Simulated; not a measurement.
Ionisation ladder of beryllium, from Be to Be3+. Each ion is in the ground configuration listed by NIST, and IE = E(next ion) - E(this ion), with E = 0 for the bare nucleus. Method: Dirac Kohn-Sham, PBE, spin-unpolarised, spherical densities, finite nucleus; Fermi nuclear charge, rms radius 2.519 fm; computed with a radial shooting solver on a logarithmic mesh with Libxc functionals.

species  configuration  E (hartree)  IE, Delta-SCF (eV)  <r> HOMO (bohr)  IE, NIST (eV)    kind  error (eV)
Be            [He] 2s2    -14.63287               9.551             2.60          9.323    exp.      +0.228
Be+           [He] 2s1    -14.28190              17.948             2.29         18.211    exp.      -0.263
Be2+              [He]    -13.62232              158.78            0.417         153.90  theory        +4.9
Be3+               1s1     -7.78743              211.91            0.383         217.72  theory        -5.8

Reference values: NIST Atomic Spectra Database (exp. = measured, semi-emp. = semi-empirical, theory = theoretical value adopted there). The ionisation energy per charge of the ion left behind rises most, in proportion, at Be2+ ([He]), from 8.974 to 52.925 eV. Spin polarisation and multiplet splitting are left out, so open shells lie too high by an amount that depends on their filling.

Beside tabulated values, note that spin-unpolarised runs miss the spin-polarisation part of the exchange energy of open shells.

Timing: 4 timed runs behind this took 0.02 to 0.03 s of wall time each, on one thread (processor not recorded).
